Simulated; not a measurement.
All numbers were calculated with an electronic-structure code.

CH6GeInN at its PBE0-D4/def2-TZVP geometry, where that method's forces vanish. Total charge 0; spin multiplicity 1. In: def2 effective core potential. The bonds changed during the relaxation, so this is another structure than the one it started from.

| atom | x (Å) | y (Å) | z (Å) |
| --- | --- | --- | --- |
| Ge1 | -0.690 | -1.033 | -0.327 |
| N2 | 0.332 | 0.506 | 0.044 |
| C3 | 0.727 | 1.265 | -0.879 |
| In4 | 0.810 | 0.883 | 2.525 |
| H5 | 0.097 | -2.245 | 0.167 |
| H6 | -0.848 | -1.066 | -1.869 |
| H7 | -2.046 | -0.870 | 0.357 |
| H8 | 0.514 | 1.095 | -1.943 |
| H9 | 1.320 | 2.153 | -0.636 |
| H10 | -0.215 | -0.689 | 2.561 |

**Question.** For each bond, give half the difference of the two atoms' forces along it (eV/Å; positive pushes the atoms apart) under PBE-D4, r2SCAN-D4, B3LYP-D4, ωB97M-V in def2-TZVPP. (Estimate.)

**Answer.** The calculation gave: 
```json
{"bond": "Ge1–N2", "length (Å)": "1.885", "PBE-D4": "0.07", "r2SCAN-D4": "0.03", "B3LYP-D4": "0.16", "ωB97M-V": "0.08"}
{"bond": "Ge1–H5", "length (Å)": "1.527", "PBE-D4": "0.03", "r2SCAN-D4": "-0.06", "B3LYP-D4": "-0.05", "ωB97M-V": "-0.08"}
{"bond": "Ge1–H6", "length (Å)": "1.550", "PBE-D4": "0.08", "r2SCAN-D4": "-0.04", "B3LYP-D4": "-0.03", "ωB97M-V": "-0.10"}
{"bond": "Ge1–H7", "length (Å)": "1.527", "PBE-D4": "0.03", "r2SCAN-D4": "-0.06", "B3LYP-D4": "-0.05", "ωB97M-V": "-0.08"}
{"bond": "N2–C3", "length (Å)": "1.259", "PBE-D4": "0.58", "r2SCAN-D4": "0.32", "B3LYP-D4": "0.07", "ωB97M-V": "0.14"}
{"bond": "N2–In4", "length (Å)": "2.554", "PBE-D4": "-0.21", "r2SCAN-D4": "-0.21", "B3LYP-D4": "0.11", "ωB97M-V": "-0.10"}
{"bond": "C3–H8", "length (Å)": "1.098", "PBE-D4": "-0.03", "r2SCAN-D4": "-0.07", "B3LYP-D4": "-0.07", "ωB97M-V": "-0.09"}
{"bond": "C3–H9", "length (Å)": "1.095", "PBE-D4": "-0.02", "r2SCAN-D4": "-0.08", "B3LYP-D4": "-0.11", "ωB97M-V": "-0.11"}
{"bond": "In4–H10", "length (Å)": "1.877", "PBE-D4": "0.16", "r2SCAN-D4": "-0.06", "B3LYP-D4": "0.13", "ωB97M-V": "-0.15"}
```

B3LYP here is the variant with VWN-RPA as its local correlation; programs differ in this.

Wall-clock times of runs on this molecule (10 atoms): PBE-D4/def2-TZVPP single point, 1.9 s; PBE0-D4/def2-TZVPP single point, 2.4 s; B3LYP-D4/def2-TZVPP single point, 3.7 s; B97M-V/def2-TZVPP single point, 6.5 s; PBE0-D4/def2-TZVP relaxation, 48 s; PBE0-D4/def2-TZVP vibrational analysis, 2 min. They ran on 4 threads (processor not recorded). The program was a development build.
